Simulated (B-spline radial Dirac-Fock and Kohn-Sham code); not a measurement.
Ionisation of each subshell: U³³⁺

System: the U³³⁺ ion in the configuration 1s2 2s2 2p6 3s2 3p6 3d10 4s2 4p6 4d10 4f13; nuclear rms radius 5.8571 fm (A = 238).

These are calculated numbers from a B-spline atomic structure program; the model is ΔSCF Dirac-Fock with Breit, self-energy and vacuum polarisation, finite nucleus, configuration average. Correlation energy is missing from these numbers. Energies are counted from the vacuum level.

All terms are in eV, carry their sign (relaxation lowers the binding energy) and add up to the binding energy; ⟨r⟩ is the mean radius of the orbital in the initial state.

| subshell | −ε (Koopmans) | relaxation | Gaunt | retardation | QED | binding energy | ⟨r⟩ (bohr) |
| --- | --- | --- | --- | --- | --- | --- | --- |
| K (1s) | 117493.2 | -85.94 | -530.04 | 51.01 | -256.23 | 116672.0 | 0.014 |
| L1 (2s) | 22969.1 | -45.19 | -64.81 | 5.03 | -42.47 | 22821.6 | 0.057 |
| L2 (2p1/2) | 22163.4 | -50.77 | -109.29 | 10.49 | -3.38 | 22010.5 | 0.046 |
| L3 (2p3/2) | 18328.1 | -44.94 | -69.49 | 16.51 | -5.59 | 18224.6 | 0.056 |
| M1 (3s) | 6626.1 | -19.87 | -13.37 | 1.08 | -10.08 | 6583.9 | 0.147 |
| M2 (3p1/2) | 6261.3 | -21.32 | -22.26 | 1.81 | -1.15 | 6218.4 | 0.138 |
| M3 (3p3/2) | 5364.9 | -18.35 | -13.85 | 3.44 | -1.56 | 5334.6 | 0.156 |
| M4 (3d3/2) | 4791.3 | -21.67 | -10.37 | 1.08 | 0.62 | 4761.0 | 0.135 |
| M5 (3d5/2) | 4610.4 | -20.67 | -7.47 | 1.17 | 0.17 | 4583.6 | 0.140 |
| N1 (4s) | 2436.2 | -4.33 | -3.63 | 0.34 | -2.79 | 2425.7 | 0.316 |
| N2 (4p1/2) | 2270.3 | -4.50 | -5.83 | 0.50 | -0.30 | 2260.2 | 0.314 |
| N3 (4p3/2) | 2026.2 | -3.44 | -3.49 | 0.93 | -0.42 | 2019.8 | 0.347 |
| N4 (4d3/2) | 1760.8 | -3.75 | -2.29 | 0.25 | 0.15 | 1755.2 | 0.341 |
| N5 (4d5/2) | 1714.7 | -3.42 | -1.56 | 0.28 | 0.03 | 1710.0 | 0.350 |
| N6,7 (4f) | 1363.4 | -4.06 | -0.39 | 0.03 | 0.10 | 1359.1 | 0.337 |

For the deepest level, K (1s), the Breit terms make up -0.411 % of the binding energy, QED -0.220 % and orbital relaxation -0.074 %.

Spin-orbit splittings: 2p 3785.9 eV, 3p 883.8 eV, 3d 177.3 eV, 4p 240.4 eV, 4d 45.19 eV.

Going to the tabulated ground configuration of the next ion removes an electron from N6,7 (4f), computed at 1359.1 eV. NIST lists 1290 ± 60 eV as the ionisation energy of this species (theoretical), -69.07 eV from the computed value. Where a p, d or f shell is open in either ion the computed value averages over both j values and all terms, while the table refers to the lowest levels; that difference holds spin-orbit splitting (largest in heavy or highly charged ions), term energies where several electrons share open shells, and correlation, and it can reach 10 % or more.
